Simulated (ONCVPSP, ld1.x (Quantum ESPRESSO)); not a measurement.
Pseudopotentials across the periodic table

Generated with ld1.x 7.5 (TM, RRKJ, ultrasoft, PAW), atompaw 4.2 or ONCVPSP 4.0.1. The cutoff is in Ry: for ld1.x and atompaw files where the sum of valence levels is converged to 10 mRy in a Bessel basis, for ONCV files where the hardest occupied wave has 1 mHa per electron of residual kinetic energy. The error is the largest all-electron minus pseudo excitation energy over each file’s own four to seven test configurations (ionisations up to +4, promotions, holes and added fractions of an electron), all of which were solved. The labels leave out finer settings (local radius, basis sizes, second energies), which also bear on the numbers. Spin-polarised tests are not counted. The rows are a selection from randomly drawn settings: files with unsolved tests, undetermined cutoffs or missed reference levels are left out.

A true bound ghost makes a file unfit for plane-wave use even where its test errors are small: the radial tests pick states by their node count and pass the ghost by.

| element | potential | cutoff (Ry) | largest error (meV) | bound ghosts |
| --- | --- | --- | --- | --- |
| O | ONCV, PBE, scalar-relativistic, rc 0.65/1.80 (sp), local smoothed, core correction yes, reference 2s2 2p3.75, qcut 13/6.5, projectors 2/1 | 555 | +457 | s |
| Ar | ONCV, Wu-Cohen, scalar-relativistic, rc 1.25/1.15/1.25 (spd), local smoothed, core correction yes, reference 3s2 3p5.5, qcut 6/6.6/8.7, projectors 2/2/2 | 35 | -5.7 | none |
| Mo | ONCV, PBE, non-relativistic, rc 1.65/1.95/2.55 (spd), local smoothed, core correction yes, reference 4s2 4p6 4d5 5s1, qcut 5.9/7.4/7.2, projectors 2/2/3 | 31 | +38 | none |
| Te | ONCV, BLYP, fully relativistic, rc 1.60/1.55/1.00 (spd), local smoothed, core correction yes, reference 4p6 4d10 5s2 5p4, qcut 3.2/11.1/7.2, projectors 2/3/2 | 319 | -24 | s |
| Xe | ONCV, PBE, scalar-relativistic, rc 1.20/1.30/0.90 (spd), local smoothed, core correction yes, reference 4s2 4p6 4d10 5s2 5p5, qcut 8.4/11.9/10.9, projectors 2/3/1 | 186 | -275 | none |
| Ra | ONCV, Wu-Cohen, scalar-relativistic, rc 3.10/2.50/2.75 (spd), local smoothed, core correction yes, reference 6s2 6p6 7s1.5, qcut 3.6/5.4/3.9, projectors 2/2/2 | 18 | -13 | none |
| Ac | ONCV, LDA (Perdew-Zunger), scalar-relativistic, rc 2.35/2.00/4.00/3.70 (spdf), local smoothed, core correction yes, reference 6s2 6p6 6d1 7s1.5, qcut 5.1/4.8/4.3/3.1, projectors 2/2/2/1 | 20 | -5.7 | none |
| Cm | ONCV, PBE, scalar-relativistic, rc 1.95/1.70/4.00/1.20 (spdf), local smoothed, core correction yes, reference 5f7 6s2 6p6 6d2 7s1, qcut 4.9/5.5/4.2/8.8, projectors 2/1/1/2 | 538 | -205 | s, p |

Task: Fill in the row for O: ONCV, PBE, scalar-relativistic, rc 1.00/1.85/1.65 (spd), local smoothed, core correction no, reference 2s1.5 2p4.5, qcut 7.7/9.5/5.7, projectors 2/1/2.

Result: cutoff 56 Ry, largest error +484 meV, bound ghosts: none.

Task: Fill in the row for Xe: ultrasoft, LDA (PZ), scalar-relativistic, rc 1.65/1.80/1.35 (spd), local smoothed, core correction no, reference 4d10 5s2 5p5.

Result: cutoff 90 Ry, largest error -219 meV, bound ghosts: none.

Cost: 10 timed runs behind this took 2.4 to 9.2 s of wall time each (median 5.6 s), on one thread (processor not recorded).
